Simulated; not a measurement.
Calculated with an electronic-structure code (gas phase, PBE0-D4/def2-TZVP geometries, no zero-point term in ΔE). CCSD(T)/CBS adds triple-zeta CCSD(T) − MP2 to the extrapolated MP2 energy (def2 sets, frozen cores). This one scheme is used for every species. Functionals use def2-TZVPP. B3LYP here is the variant with VWN-RPA as its local correlation; programs differ in this. HSE06 is defined as in plane-wave codes. For Sc outer-core shells are correlated without core-valence functions, which leaves a few kJ/mol of doubt a bond. Scalar relativity is left out up to krypton. One conformer a species, not always the lowest.

Reaction (ligand exchange at the Sc–C bond): `[CH3][Sc]([Cl])[Cl]` + CH₃OH → `C[O][Sc]([Cl])[Cl]` + CH₄

```
             level  ΔE (kJ/mol)  difference from CCSD(T)/CBS
       LDA (SPW92)       -220.0                         -5.4
           BLYP-D4       -225.0                        -10.4
         r2SCAN-D4       -219.8                         -5.2
            B97M-V       -221.2                         -6.6
           PBE0-D4       -211.4                          3.2
          B3LYP-D4       -221.8                         -7.2
        r2SCANh-D4       -217.7                         -3.1
        r2SCAN0-D4       -215.2                         -0.6
          HSE06-D4       -211.1                          3.5
          BHLYP-D4       -220.8                         -6.2
      CAM-B3LYP-D4       -224.1                         -9.5
           ωB97X-V       -216.2                         -1.6
           ωB97M-V       -212.4                          2.2
            B2PLYP       -225.6                        -11.0
          PBE-QIDH       -217.2                         -2.6
               PBE       -214.7                         -0.1
              BLYP       -223.8                         -9.2
            r2SCAN       -219.5                         -4.9
              PBE0       -210.8                          3.8
             B3LYP       -220.8                         -6.2
           r2SCANh       -217.4                         -2.8
           r2SCAN0       -214.8                         -0.2
             HSE06       -210.5                          4.1
             BHLYP       -220.0                         -5.4
         CAM-B3LYP       -223.4                         -8.8
           LC-ωPBE       -215.0                         -0.4
RPA@PBE/def2-TZVPP       -214.7                         -0.1
       HF/def2-SVP       -237.4                        -22.8
      MP2/def2-SVP       -256.9                        -42.3
     CCSD/def2-SVP       -248.3                        -33.7
  CCSD(T)/def2-SVP       -251.8                        -37.2
    MP2/def2-TZVPP       -224.7                        -10.1
SCS-MP2/def2-TZVPP       -223.8                         -9.2
   CCSD/def2-TZVPP       -216.6                         -2.0
CCSD(T)/def2-TZVPP       -219.5                         -4.9
     HF/def2-QZVPP       -218.3                         -3.7
    MP2/def2-QZVPP       -221.9                         -7.3
SCS-MP2/def2-QZVPP       -221.1                         -6.5
     MP2/CBS(def2)       -219.9                         -5.3
    CCSD/CBS(def2)       -211.8                          2.8
       CCSD(T)/CBS       -214.6                            0
```

Largest T1 diagnostic among the species: 0.015.

At CCSD(T), def2-SVP lies −37.2 kJ/mol from the extrapolated value and def2-TZVPP −4.8 kJ/mol. From r2SCAN to r2SCAN0 (25 % exact exchange), in def2-TZVPP and without D4, ΔE moves by +4.7 kJ/mol.

CCSD(T)/CBS has its own doubt, a few kJ/mol and more with outer-core shells, so smaller differences from it don't rank the levels.

Wall-clock times of runs on species here (5 to 8 atoms): CCSD(T)/def2-SVP single point (4 runs), 0.2 to 7.5 s each on 2 to 4 threads; BHLYP-D4/def2-TZVPP single point (4 runs), 0.25 to 4.8 s each on 2 to 4 threads; r2SCANh-D4/def2-TZVPP single point (4 runs), 0.7 to 7.5 s each on 2 to 4 threads; wB97X-V/def2-TZVPP single point (4 runs), 0.75 to 12 s each on 2 to 4 threads; MP2/def2-QZVPP single point (2 runs), 11 to 20 s each on 4 threads; PBE0-D4/def2-TZVP vibrational analysis (4 runs), 1.7 s to 2.5 min each on 2 to 4 threads. They ran on Arm Neoverse V1 or Arm Neoverse V2 (where recorded). Some hosts were shared with other jobs. The program was a development build.
